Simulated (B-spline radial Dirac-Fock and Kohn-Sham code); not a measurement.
# Ds³³⁺: eigenvalues, ΔSCF and the reference

System: Ds³³⁺, [Xe] 4f14 5d9 (predicted ground configuration).

The density-functional columns are spherical, spin-unpolarised Dirac-Kohn-Sham results without Breit or QED terms: −ε is minus the orbital energy of the initial state and ΔSCF the difference of two total energies. The reference in the last column comes from ΔSCF Dirac-Fock with Breit, self-energy and vacuum polarisation, finite nucleus, configuration average. All numbers are from a radial B-spline solver, in eV; a selection of levels is shown. For the 1s level of heavy atoms much of the gap between ΔSCF and the reference is the Breit and QED part, -1414.8 eV here; for other levels the error of the functional can be larger.

| level | LDA −ε | LDA ΔSCF | Dirac-Fock |
| --- | --- | --- | --- |
| 1s | 183064.4 | 184155.8 | 182707.5 |
| 2s | 37656.8 | 37886.6 | 37842.0 |
| 2p1/2 | 36709.3 | 37017.4 | 36766.9 |
| 2p3/2 | 26936.1 | 27143.6 | 27112.3 |
| 3s | 10761.5 | 10841.3 | 10915.7 |
| 3p1/2 | 10295.3 | 10382.4 | 10411.5 |
| 3p3/2 | 7939.7 | 8010.2 | 8067.7 |
| 3d3/2 | 7201.4 | 7284.6 | 7302.0 |
| 4s | 3723.3 | 3764.5 | 3823.3 |
| 4p1/2 | 3496.3 | 3538.2 | 3581.2 |
| 4p3/2 | 2822.0 | 2858.7 | 2905.6 |
| 4d3/2 | 2466.0 | 2503.7 | 2532.6 |
| 4f5/2 | 1889.1 | 1928.3 | 1930.8 |
| 4f7/2 | 1855.9 | 1894.6 | 1898.6 |
| 5s | 1614.4 | 1638.7 | 1655.0 |
| 5p1/2 | 1511.2 | 1535.2 | 1542.6 |
| 5p3/2 | 1298.8 | 1320.2 | 1332.2 |
| 5d | 1121.7 | 1142.1 | 1140.4 |

Values without a named source are computed, but for edge energies of neutral atoms, which are taken from tables.
